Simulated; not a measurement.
An input meant for BeMe(vinyl) (C3H6Be) (charge 0, singlet).

```yaml
crystal:
  periodic: [false, false, false]
  atoms:
    - {symbol: Be, position_ang: [-0.196004, -0.733204, 0.849330]}
    - {symbol: C, position_ang: [-0.190673, -0.685192, 4.542031]}
    - {symbol: H, position_ang: [-1.631302, 1.031482, 5.427988]}
    - {symbol: H, position_ang: [2.009758, -0.290647, 5.441704]}
    - {symbol: H, position_ang: [-0.954924, -2.777825, 5.462980]}
    - {symbol: C, position_ang: [-0.196998, -0.755006, -2.838467]}
    - {symbol: C, position_ang: [0.440553, 1.616834, -4.457311]}
    - {symbol: H, position_ang: [-0.726685, -2.730152, -4.100742]}
    - {symbol: H, position_ang: [1.005399, 3.725782, -3.474882]}
    - {symbol: H, position_ang: [0.440831, 1.597950, -6.852610]}
basis:
  gaussian: {orbitals: def2-mTZVPP}
hamiltonian: {xc: {name: wPBEh}}
scf: {omitted_lower_state_checks: [starts]}
```

```sh
$ dft run in.yaml --threads 4 --pin off --events-out ev --progress --plain --max-ram 3916MiB
```

It prints (some lines left out):

```
Functional definition: wPBEh
1022 factors; their error is unknown
96 factors; integrals over basis functions are off by at most 5.5e-6 eV
mean field evaluation 1: about -3547.6406 eV, gradient 4.9e1 eV
mean field evaluation 2: about -3311.4942 eV, gradient 1.5e2 eV
mean field evaluation 4: about -3354.8573 eV, gradient 1.7e2 eV
mean field evaluation 8: about -3562.3647 eV, gradient 3.3e0 eV
mean field evaluation 16: about -3562.8214 eV, gradient 4.3e-2 eV
mean field evaluation 32: about -3562.8227 eV, gradient 3.1e-5 eV
mean field -3562.82269677 eV, -130.9313191385 hartree, gradient 1.9e-6 eV, S^2 0.000000; 0 other end points of the search recorded, 0 dependent functions left out
reference -3562.82275748 eV, -130.9313213695 hartree; 14, 14 occupied and 84, 84 virtual orbitals, 1022 factors
Total energy: -3562.82275748 eV, -130.9313213695 hartree
Checks for a lower state left out: starts
```

In this input the geometry is stretched to more than twice its size. The calculation finished and met its thresholds. The result belongs to that input, not to the species as meant.

The run behind this (10 atoms in its input) took 13 s of wall time on 4 threads of Intel Xeon at 2.5 GHz. The host was shared with other jobs. The program was a development build.
